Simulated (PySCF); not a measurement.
Compound: C7H9 (doublet state).
Cartesian coordinates in Å at the GFN2-xTB level; atoms count from 1:
```xyz
16
C7H9 angstrom
C      2.5511   -0.9515   -1.3598
C      1.6056   -0.3629   -0.7136
C      0.5996    0.2396   -0.0386
C      0.7882    1.4343    0.6237
C     -0.7190   -0.4589   -0.0535
C     -2.0014    0.3250   -0.0943
C     -1.6235   -0.4167    1.1467
H      2.7480   -0.7610   -2.4083
H      3.2151   -1.6712   -0.8955
H      1.7479    1.9164    0.6169
H     -0.0064    1.9167    1.1597
H     -0.6995   -1.3864   -0.6138
H     -2.8111   -0.0557   -0.6987
H     -1.9344    1.4021   -0.0893
H     -2.1716   -1.3111    1.4021
H     -1.2964    0.1502    2.0049
```

The hyperfine couplings belong to this conformer and change with its torsions.

As a line formula: `C=[C]C(=C)C1CC1` [radical].

Method: UKS B3LYP, pcH-1 on C H, non-relativistic, mean-field spin-orbit, GIAO (PySCF). Isolated species at its GFN2-xTB geometry (one conformer only). A GFN2-xTB geometry isn't a minimum of the functional, and hyperfine couplings can be far from their values at a DFT geometry. No stability test was run, so a lower SCF solution isn't excluded. ⟨S²⟩ is 0.777 where a pure state has 0.75.

(1) The isotropic 13C couplings, averaged over equivalent nuclei, are +60.1, +51.5, -49.9, -40.2, +8.4, -6.1 MHz. Assign them to C1; C2; C3; C4; C5; C6/C7.

Answers

(1) 
| site | a_iso (MHz) | ρ(0) (bohr⁻³) | position | distance from C4 (Å) | spin population | largest \|T\| (MHz) |
| --- | --- | --- | --- | --- | --- | --- |
| C1 | -40.2 | -0.0357 | 1 bond from C2 | 3.57 | -0.11 | 9.5 |
| C2 | +51.5 | +0.0458 | a main spin site | 2.38 | +0.59 | 93.5 |
| C3 | -49.9 | -0.0443 | 1 bond from C2 | 1.38 | -0.24 | 26.9 |
| C4 | +60.1 | +0.0535 | largest spin population | 0.00 | +0.72 | 107.9 |
| C5 | +8.4 | +0.0075 | 2 bonds from C2 | 2.51 | +0.01 | 1.1 |
| C6/C7 | -6.1 | -0.0055 | 3 bonds from C4 | 3.09 | -0.01 | 1.7 |

ρ(0) is the spin density at the nucleus and T the dipolar tensor; entries for several nuclei are means. The largest Mulliken spin populations are on C4 (+0.72), C2 (+0.59), C3 (-0.24) and C1 (-0.11). The positive populations add up to 1.42 and the negative ones to -0.42, together 2S = 1. The angles at C4 add up to 360.0°, so it is planar; its axial dipolar tensor and the negative couplings of its protons fit spin in a p orbital normal to that plane. Main spin sites, with 60 % or more of the largest population: C2, C4; positions count bonds from the nearest.

The spin density at the nucleus, in bohr⁻³, is negative for C3 (-0.0443), C1 (-0.0357) and H11 (-0.0098), for instance. A restricted open-shell determinant has no negative spin density anywhere; here it arises because α and β orbitals differ (spin polarisation).

Class means assume fast exchange of nuclei equivalent by connectivity; if that motion is slow, each nucleus keeps its own coupling.

The SMILES `C=[C]C(=C)C1CC1` draws the unpaired electron on C2, whose computed spin population is only +0.59.

The PySCF run behind this (16 atoms in its input) needed 65 s (wall time) on one thread of Arm Neoverse V1, with a peak memory of 0.97 GiB. The host was shared with other jobs.
